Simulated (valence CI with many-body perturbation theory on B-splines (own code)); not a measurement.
**Lr⁶⁹⁺: electric-dipole lines**

Method: configuration interaction combined with many-body perturbation theory (CI+MBPT): six valence electrons over a frozen Dirac-Fock core [Ar] 3d10, radial functions for each j: 9 s, 9 p, 8 d, 6 f, 3 g, 1 h, with the one-electron correlation potential Σ1, the two-electron term Σ2, the three-electron term Σ3, Breit, model QED; selected CI, second order for the rest, scaled by the run's own slope (own B-spline code, finite nucleus).

The last digits are not significant, and no measured levels were compared; by estimate large intervals hold to a few tenths of a per cent, small ones and those within an open d or f shell to about a per cent. Among the levels kept, up to 680 cm⁻¹ of a level comes from second order outside the variational space, and about a tenth of that is noise between levels of different J, which matters for small intervals.

Lines 51 to 100 of 169 in falling wavelength, among levels below 7041.7 × 10³ cm⁻¹, chosen from the strongest by gf and those to the six lowest levels. Wavelengths and rates use the calculated energies. Electric multipoles are in the length gauge with retardation, E1 and E2 with the static RPA response of the core. Weak lines are less certain than strong ones. Lines between different terms over intervals too small for the method are left out, as are lines whose strength nearly cancels. The highest levels of a list are the least certain.

Levels are named by their leading jj configuration (3d3/2^4 stands for four electrons in 3d with j = 3/2), which in mixed levels can hold well under half, so a name can repeat and another be missing. Letters in brackets count levels of one name in rising energy.

```
λ vac (Å)                               Upper                           Lower   A (s⁻¹)  log gf  Branch %
    63.27            (4s^2 4p1/2 4p3/2^3) J=2  (4s^2 4p1/2^2 4p3/2 4d5/2) J=2  1.53e+07   -4.34       1.2
    60.64            (4s 4p1/2^2 4p3/2^3) J=1        (4s^2 4p1/2 4p3/2^3) J=2  9.89e+10   -0.79       0.9
    59.02  (4s^2 4p1/2 4p3/2^2 4d3/2) J=2 [c]  (4s^2 4p1/2^2 4d3/2 4d5/2) J=2  4.11e+06   -4.97       0.0
    58.84            (4s 4p1/2^2 4p3/2^3) J=1        (4s^2 4p1/2 4p3/2^3) J=1  2.03e+10   -1.50       0.2
    58.19  (4s^2 4p1/2 4p3/2^2 4d3/2) J=1 [b]  (4s^2 4p1/2^2 4d3/2 4d5/2) J=2  7.65e+06   -4.93       0.0
    57.97  (4s^2 4p1/2 4p3/2^2 4d3/2) J=3 [b]  (4s^2 4p1/2^2 4d3/2 4d5/2) J=3  8.91e+06   -4.50       0.0
    52.98            (4s 4p1/2^2 4p3/2^3) J=2      (4s^2 4p1/2^2 4d3/2^2) J=2  3.79e+06   -5.10       0.0
    49.86  (4s^2 4p1/2 4p3/2^2 4d3/2) J=2 [a]        (4s^2 4p1/2 4p3/2^3) J=2  1.27e+10   -1.63      49.5
    49.79  (4s^2 4p1/2 4p3/2^2 4d3/2) J=1 [a]        (4s^2 4p1/2 4p3/2^3) J=2  4.22e+10   -1.33       4.2
    49.74      (4s^2 4p1/2^2 4d3/2 4d5/2) J=3  (4s^2 4p1/2^2 4p3/2 4d5/2) J=3  9.20e+09   -1.62       1.0
    49.70      (4s^2 4p1/2^2 4d3/2 4d5/2) J=2  (4s^2 4p1/2^2 4p3/2 4d5/2) J=1  1.42e+10   -1.58       1.2
    49.11      (4s^2 4p1/2^2 4d3/2 4d5/2) J=4  (4s^2 4p1/2^2 4p3/2 4d5/2) J=3  5.61e+09   -1.74       1.4
    48.84            (4s 4p1/2^2 4p3/2^3) J=1      (4s^2 4p1/2^2 4d3/2^2) J=2  6.26e+06   -5.17       0.0
    48.80      (4s^2 4p1/2^2 4d3/2 4d5/2) J=1  (4s^2 4p1/2^2 4p3/2 4d5/2) J=1  1.30e+10   -1.85       0.9
    48.72      (4s^2 4p1/2^2 4p3/2 4d3/2) J=1      (4s^2 4p1/2^2 4p3/2^2) J=0  2.83e+10   -1.52      28.8
    48.64  (4s^2 4p1/2 4p3/2^2 4d3/2) J=3 [a]        (4s^2 4p1/2 4p3/2^3) J=2  1.74e+10   -1.36       7.0
    48.64  (4s^2 4p1/2 4p3/2^2 4d3/2) J=2 [a]        (4s^2 4p1/2 4p3/2^3) J=1  4.92e+09   -2.06      19.2
    48.56  (4s^2 4p1/2 4p3/2^2 4d3/2) J=1 [a]        (4s^2 4p1/2 4p3/2^3) J=1  1.08e+10   -1.94       1.1
    48.43      (4s^2 4p1/2^2 4d3/2 4d5/2) J=2  (4s^2 4p1/2^2 4p3/2 4d5/2) J=3  2.33e+10   -1.39       2.0
    48.34      (4s^2 4p1/2 4p3/2^2 4d3/2) J=0        (4s^2 4p1/2 4p3/2^3) J=1  8.45e+10   -1.53      98.1
    47.52          (4s^2 4p1/2^2 4d3/2^2) J=2  (4s^2 4p1/2^2 4p3/2 4d3/2) J=3  3.34e+10   -1.25      28.3
    47.46          (4s^2 4p1/2^2 4d3/2^2) J=2  (4s^2 4p1/2^2 4p3/2 4d3/2) J=1  3.96e+10   -1.18      33.5
    47.26      (4s^2 4p1/2^2 4p3/2 4d3/2) J=2      (4s^2 4p1/2^2 4p3/2^2) J=2  4.18e+10   -1.15     100.0
    46.80      (4s^2 4p1/2^2 4d3/2 4d5/2) J=3  (4s^2 4p1/2^2 4p3/2 4d5/2) J=2  2.77e+10   -1.20       3.1
    46.33          (4s^2 4p1/2^2 4d3/2^2) J=2  (4s^2 4p1/2^2 4p3/2 4d3/2) J=2  4.50e+10   -1.14      38.1
    46.13      (4s^2 4p1/2^2 4p3/2 4d3/2) J=1      (4s^2 4p1/2^2 4p3/2^2) J=2  6.99e+10   -1.17      71.2
    46.07      (4s^2 4p1/2^2 4p3/2 4d3/2) J=3      (4s^2 4p1/2^2 4p3/2^2) J=2  1.24e+10   -1.56     100.0
    45.93  (4s^2 4p1/2 4p3/2^2 4d3/2) J=2 [b]        (4s^2 4p1/2 4p3/2^3) J=2  1.48e+10   -1.63       1.6
    45.64      (4s^2 4p1/2^2 4d3/2 4d5/2) J=2  (4s^2 4p1/2^2 4p3/2 4d5/2) J=2  1.28e+09   -2.70       0.1
    45.48      (4s^2 4p1/2^2 4d3/2 4d5/2) J=3  (4s^2 4p1/2^2 4p3/2 4d5/2) J=4  2.55e+10   -1.26       2.8
    45.00      (4s^2 4p1/2^2 4p3/2 4f5/2) J=2  (4s^2 4p1/2^2 4p3/2 4d5/2) J=1  5.60e+09   -2.07       0.4
    44.95      (4s^2 4p1/2^2 4d3/2 4d5/2) J=4  (4s^2 4p1/2^2 4p3/2 4d5/2) J=4  6.78e+10   -0.73      16.7
    44.89  (4s^2 4p1/2 4p3/2^2 4d3/2) J=2 [b]        (4s^2 4p1/2 4p3/2^3) J=1  4.11e+09   -2.21       0.4
    44.88      (4s^2 4p1/2^2 4d3/2 4d5/2) J=1  (4s^2 4p1/2^2 4p3/2 4d5/2) J=2  4.86e+10   -1.36       3.4
    44.85          (4s^2 4p1/2^2 4d3/2^2) J=0  (4s^2 4p1/2^2 4p3/2 4d3/2) J=1  1.50e+11   -1.35     100.0
    44.83      (4s^2 4p1/2^2 4p3/2 4f5/2) J=3  (4s^2 4p1/2^2 4p3/2 4d5/2) J=3  1.82e+10   -1.42       1.2
    44.60      (4s^2 4p1/2^2 4p3/2 4f5/2) J=1  (4s^2 4p1/2^2 4p3/2 4d5/2) J=1  1.18e+10   -1.98       1.1
    43.96      (4s^2 4p1/2^2 4p3/2 4f5/2) J=2  (4s^2 4p1/2^2 4p3/2 4d5/2) J=3  1.45e+10   -1.68       1.1
    43.84  (4s^2 4p1/2 4p3/2^2 4d3/2) J=3 [b]        (4s^2 4p1/2 4p3/2^3) J=2  5.51e+09   -1.95       0.0
    43.38  (4s^2 4p1/2 4p3/2^2 4d3/2) J=2 [c]        (4s^2 4p1/2 4p3/2^3) J=2  9.89e+08   -2.86       0.0
    42.93  (4s^2 4p1/2 4p3/2^2 4d3/2) J=1 [b]        (4s^2 4p1/2 4p3/2^3) J=2  1.87e+10   -1.81       0.1
    42.69      (4s^2 4p1/2^2 4p3/2 4f5/2) J=4  (4s^2 4p1/2^2 4p3/2 4d5/2) J=3  7.26e+08   -2.75       0.0
    42.45  (4s^2 4p1/2 4p3/2^2 4d3/2) J=2 [c]        (4s^2 4p1/2 4p3/2^3) J=1  5.44e+09   -2.13       0.0
    42.43      (4s^2 4p1/2^2 4p3/2 4f5/2) J=3  (4s^2 4p1/2^2 4p3/2 4d5/2) J=2  8.81e+08   -2.78       0.1
    42.02  (4s^2 4p1/2 4p3/2^2 4d3/2) J=1 [b]        (4s^2 4p1/2 4p3/2^3) J=1  1.11e+10   -2.05       0.0
    41.64      (4s^2 4p1/2^2 4p3/2 4f5/2) J=2  (4s^2 4p1/2^2 4p3/2 4d5/2) J=2  1.13e+10   -1.83       0.9
    41.34      (4s^2 4p1/2^2 4p3/2 4f5/2) J=3  (4s^2 4p1/2^2 4p3/2 4d5/2) J=4  8.38e+07   -3.82       0.0
    41.30      (4s^2 4p1/2^2 4p3/2 4f5/2) J=1  (4s^2 4p1/2^2 4p3/2 4d5/2) J=2  8.59e+09   -2.18       0.8
    40.75  (4s^2 4p1/2 4p3/2^2 4d3/2) J=3 [a]      (4s^2 4p1/2^2 4d3/2^2) J=2  2.10e+07   -4.44       0.0
    40.74            (4s^2 4p1/2 4p3/2^3) J=1  (4s^2 4p1/2^2 4p3/2 4d3/2) J=1  1.12e+06   -6.08       0.1
```

Run time: the run behind this needed 12 min on one thread of Intel Xeon at 2.3 GHz. The host was shared with other jobs, which can slow a run.
